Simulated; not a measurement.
Problem. Method: Dirac Kohn-Sham, PBE, spin-unpolarised, spherical densities, finite nucleus; open shells fill j = l - 1/2 first; Fermi nuclear charge, rms radius of each element as measured or else 0.836 A^(1/3) + 0.57 fm; computed with a radial shooting solver on a logarithmic mesh with Libxc functionals. Each species is in its NIST ground configuration. Rank Ta+, V+, Db+, Nb+ by Delta-SCF ionisation energy (eV), largest first.

Solution. Db+ 16.769, Ta+ 14.858, V+ 14.845, Nb+ 14.080.

Time and hardware: 8 timed runs behind this took 0.11 to 0.29 s of wall time each (median 0.19 s), on one thread (processor not recorded).
